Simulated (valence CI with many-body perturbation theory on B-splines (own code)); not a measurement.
# E1 transitions of Mt78+

Calculated by configuration interaction combined with many-body perturbation theory (CI+MBPT): three valence electrons over a frozen Dirac-Fock core [Ar] 3d10, a basis of 11 s, 11 p, 10 d, 8 f, 5 g, 2 h functions for each j, with the one-electron correlation potential Σ1, the two-electron term Σ2, the three-electron term Σ3, Breit, model QED; selected CI, second order for the rest, scaled by the run's own slope (own B-spline code, finite nucleus).

The last digits are not significant, and no measured levels were compared; by estimate large intervals hold to a few tenths of a per cent, small ones and those within an open d or f shell to about a per cent.

Lines 201 to 250 of 545 in falling wavelength, among levels below 3057.8 eV, chosen from the strongest by gf and those to the six lowest levels. Wavelengths and rates use the calculated energies. Electric multipoles are in the length gauge with retardation, E1 and E2 with the static RPA response of the core. Weak lines are less certain than strong ones. Lines between different terms over intervals too small for the method are left out, as are lines whose strength nearly cancels. Where a level lies close to another of its J and parity, the split of strength between their lines is uncertain. The highest levels of a list are the least certain.

Levels are named by their leading jj configuration (3d3/2^4 stands for four electrons in 3d with j = 3/2), which in mixed levels can hold well under half, so a name can repeat and another be missing. Letters in brackets count levels of one name in rising energy.

| λ vac (Å) | Upper | Lower | A (s⁻¹) | S (a.u.) |
| --- | --- | --- | --- | --- |
| 27.96 | (4s 4d5/2 4f5/2) J=3/2 [a] | (4s 4p3/2 4f5/2) J=5/2 [a] | 6.05e+11 | 2.61e-02 |
| 27.96 | (4s 4d5/2^2) J=1/2 | (4s 4p3/2 4d5/2) J=1/2 | 1.23e+12 | 2.66e-02 |
| 27.95 | (4s 4d5/2 4f7/2) J=7/2 | (4s 4p3/2 4f7/2) J=7/2 [a] | 2.95e+11 | 2.54e-02 |
| 27.95 | (4s^2 4f5/2) J=5/2 | (4s^2 4d3/2) J=3/2 | 1.16e+12 | 7.49e-02 |
| 27.95 | (4s 4d3/2 4f5/2) J=3/2 [a] | (4s 4d3/2^2) J=3/2 | 7.59e+11 | 3.27e-02 |
| 27.95 | (4s 4p3/2 4f5/2) J=3/2 [b] | (4s 4p3/2 4d3/2) J=1/2 [b] | 1.32e+12 | 5.67e-02 |
| 27.94 | (4s 4d5/2^2) J=7/2 | (4s 4p3/2 4d5/2) J=7/2 [b] | 9.07e+11 | 7.81e-02 |
| 27.91 | (4s 4d3/2 4d5/2) J=3/2 [a] | (4s 4p3/2 4d3/2) J=3/2 [a] | 1.05e+12 | 4.49e-02 |
| 27.90 | (4s^2 4d5/2) J=5/2 | (4s^2 4p3/2) J=3/2 | 2.03e+12 | 1.30e-01 |
| 27.88 | (4s 4d5/2 4f5/2) J=3/2 [b] | (4s 4d3/2 4d5/2) J=3/2 [b] | 1.28e+12 | 5.50e-02 |
| 27.87 | (4s 4d3/2 4f5/2) J=5/2 [b] | (4s 4d3/2^2) J=5/2 | 6.32e+11 | 4.05e-02 |
| 27.86 | (4s 4d5/2 4f7/2) J=11/2 | (4s 4p3/2 4f7/2) J=9/2 [a] | 5.39e+11 | 6.90e-02 |
| 27.85 | (4s 4d5/2^2) J=5/2 | (4s 4p3/2 4d5/2) J=7/2 [a] | 3.01e+11 | 1.93e-02 |
| 27.85 | (4s 4d3/2 4f5/2) J=3/2 [b] | (4s 4d3/2^2) J=1/2 | 1.09e+12 | 4.67e-02 |
| 27.83 | (4p1/2 4p3/2 4d5/2) J=5/2 [b] | (4p1/2 4p3/2^2) J=5/2 | 3.55e+11 | 2.27e-02 |
| 27.82 | (4s 4d5/2 4f5/2) J=1/2 [b] | (4s 4d3/2 4d5/2) J=1/2 | 9.19e+11 | 1.95e-02 |
| 27.79 | (4s 4p1/2 4d5/2) J=5/2 [a] | (4s 4p1/2 4p3/2) J=3/2 [a] | 1.87e+12 | 1.19e-01 |
| 27.79 | (4s 4p3/2 4f5/2) J=5/2 [b] | (4s 4p3/2 4d3/2) J=3/2 [b] | 1.86e+12 | 1.18e-01 |
| 27.78 | (4p1/2 4p3/2 4d5/2) J=7/2 [b] | (4p1/2 4p3/2^2) J=5/2 | 2.84e+12 | 2.40e-01 |
| 27.77 | (4p1/2 4d5/2^2) J=3/2 | (4p1/2 4p3/2 4d5/2) J=3/2 [a] | 1.12e+12 | 4.75e-02 |
| 27.76 | (4s 4d3/2 4f5/2) J=5/2 [a] | (4s 4d3/2^2) J=3/2 | 6.51e+11 | 4.12e-02 |
| 27.75 | (4s 4p3/2 4d5/2) J=5/2 [b] | (4s 4p3/2^2) J=3/2 | 3.31e+12 | 2.09e-01 |
| 27.74 | (4s 4p3/2 4d5/2) J=3/2 [b] | (4s 4p3/2^2) J=1/2 | 1.66e+12 | 6.99e-02 |
| 27.73 | (4p1/2 4d5/2^2) J=5/2 | (4p1/2 4p3/2 4d5/2) J=5/2 [a] | 1.92e+12 | 1.21e-01 |
| 27.72 | (4s 4d5/2 4f5/2) J=1/2 [a] | (4s 4p3/2 4f5/2) J=1/2 | 1.61e+12 | 3.38e-02 |
| 27.72 | (4s 4d3/2 4f5/2) J=1/2 | (4s 4d3/2^2) J=1/2 | 1.47e+12 | 3.10e-02 |
| 27.71 | (4s 4p3/2 4d5/2) J=7/2 [a] | (4s 4p3/2^2) J=5/2 | 1.86e+12 | 1.56e-01 |
| 27.70 | (4s 4d5/2 4f5/2) J=5/2 [b] | (4s 4d3/2 4d5/2) J=5/2 [b] | 1.15e+12 | 7.25e-02 |
| 27.68 | (4p1/2 4p3/2 4d5/2) J=5/2 [b] | (4p1/2 4p3/2^2) J=3/2 | 3.04e+12 | 1.91e-01 |
| 27.65 | (4s 4d5/2 4f5/2) J=7/2 [b] | (4s 4p3/2 4f5/2) J=7/2 [a] | 4.40e+11 | 3.67e-02 |
| 27.63 | (4s 4d5/2 4f5/2) J=1/2 [a] | (4s 4p3/2 4f5/2) J=3/2 [a] | 1.68e+12 | 3.49e-02 |
| 27.59 | (4s 4d3/2 4f5/2) J=7/2 [b] | (4s 4d3/2^2) J=5/2 | 1.93e+12 | 1.60e-01 |
| 27.57 | (4s 4d3/2 4d5/2) J=7/2 [b] | (4s 4p3/2 4d3/2) J=5/2 [a] | 2.40e+11 | 1.98e-02 |
| 27.54 | (4s 4p3/2 4f5/2) J=3/2 [a] | (4s 4p3/2 4d3/2) J=1/2 [a] | 1.61e+12 | 6.64e-02 |
| 27.54 | (4s 4d5/2 4f5/2) J=9/2 [a] | (4s 4p3/2 4f5/2) J=9/2 | 7.48e+11 | 7.71e-02 |
| 27.52 | (4s 4d3/2 4f7/2) J=3/2 | (4p1/2 4p3/2 4d5/2) J=3/2 [a] | 7.88e+11 | 3.24e-02 |
| 27.51 | (4s 4d5/2 4f5/2) J=7/2 [b] | (4s 4d3/2 4d5/2) J=7/2 [b] | 5.29e+11 | 4.35e-02 |
| 27.49 | (4p1/2 4d5/2^2) J=9/2 | (4p1/2 4p3/2 4d5/2) J=9/2 | 7.84e+11 | 8.04e-02 |
| 27.48 | (4s 4d5/2 4f5/2) J=3/2 [a] | (4s 4d3/2 4d5/2) J=3/2 [a] | 1.97e+12 | 8.07e-02 |
| 27.45 | (4s 4p3/2 4f5/2) J=1/2 | (4s 4p3/2 4d3/2) J=1/2 [a] | 1.12e+12 | 2.29e-02 |
| 27.44 | (4p1/2 4d3/2 4f5/2) J=5/2 | (4p1/2 4d3/2^2) J=5/2 | 1.03e+12 | 6.30e-02 |
| 27.44 | (4s 4p3/2 4f5/2) J=5/2 [a] | (4s 4p3/2 4d3/2) J=3/2 [a] | 2.24e+12 | 1.37e-01 |
| 27.43 | (4s 4p3/2 4f5/2) J=7/2 [a] | (4s 4p3/2 4d3/2) J=5/2 [a] | 2.32e+12 | 1.89e-01 |
| 27.39 | (4s 4p3/2 4f5/2) J=7/2 [b] | (4s 4p3/2 4d3/2) J=5/2 [b] | 2.44e+12 | 1.98e-01 |
| 27.37 | (4s 4p1/2 4d5/2) J=5/2 [b] | (4s 4p1/2 4p3/2) J=5/2 | 3.49e+11 | 2.12e-02 |
| 27.35 | (4s 4d5/2^2) J=5/2 | (4s 4p3/2 4d5/2) J=5/2 [a] | 2.23e+12 | 1.35e-01 |
| 27.34 | (4p1/2 4p3/2 4f5/2) J=7/2 [c] | (4p1/2 4p3/2 4d3/2) J=5/2 [b] | 2.95e+12 | 2.38e-01 |
| 27.30 | (4s 4d5/2^2) J=3/2 | (4s 4p3/2 4d5/2) J=3/2 [a] | 1.32e+12 | 5.31e-02 |
| 27.28 | (4s 4d5/2 4f5/2) J=5/2 [a] | (4s 4d3/2 4d5/2) J=5/2 [a] | 1.64e+12 | 9.88e-02 |
| 27.26 | (4p1/2 4d5/2^2) J=7/2 | (4p1/2 4p3/2 4d5/2) J=7/2 [a] | 7.52e+11 | 6.01e-02 |

The run behind this needed 2.1 min of wall time on one thread of Intel Xeon Platinum 8259CL (Skylake/Cascade Lake). The host was shared with other jobs, which can slow a run.
